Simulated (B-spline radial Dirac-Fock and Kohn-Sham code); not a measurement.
## Scattering functions of Ds

System: atomic darmstadtium, configuration [Rn] 5f14 6d9 7p1 (an excited configuration).

Calculated with a B-spline atomic structure program, using relativistic Hartree-Fock (Dirac-Fock) wave functions, averaged over the configuration. f₀ is the Fourier transform of the spherical electron density, S the Waller-Hartree incoherent function, and s = sin θ/λ. The electron scattering factor follows from the Mott-Bethe formula f_e = 0.023934 Å⁻¹·(Z − f₀)/s².

```
s (Å⁻¹)       f₀       S  f_e (Å)
      0  110.000   0.000        –
   0.05  108.368   1.991   15.628
    0.1  104.561   5.579   13.019
   0.15   99.747   9.276   10.907
    0.2   94.508  12.667    9.270
   0.25   89.255  15.789    7.944
    0.3   84.232  18.774    6.852
   0.35   79.548  21.656    5.950
    0.4   75.227  24.423    5.202
   0.45   71.260  27.057    4.579
    0.5   67.619  29.553    4.057
    0.6   61.200  34.130    3.244
    0.7   55.752  38.215    2.650
    0.8   51.107  41.931    2.202
    0.9   47.137  45.366    1.857
      1   43.732  48.556    1.586
    1.1   40.796  51.524    1.369
    1.2   38.237  54.300    1.193
    1.4   33.934  59.378    0.929
    1.6   30.323  63.823    0.745
    1.8   27.129  67.561    0.612
      2   24.262  70.650    0.513
    2.5   18.617  76.650    0.350
      3   15.161  81.557    0.252
    3.5   13.153  85.797    0.189
      4   11.730  89.309    0.147
      5    9.220  94.312    0.096
      6    7.166  97.617    0.068
```

f₀ starts at the number of electrons, 110, and has fallen to half at s ≈ 0.72 Å⁻¹. The sum of ⟨r²⟩ over the electrons is 97.24 bohr². It fixes the forward electron scattering factor, f_e(0) = (a₀/3)Σ⟨r²⟩ = 17.153 Å.
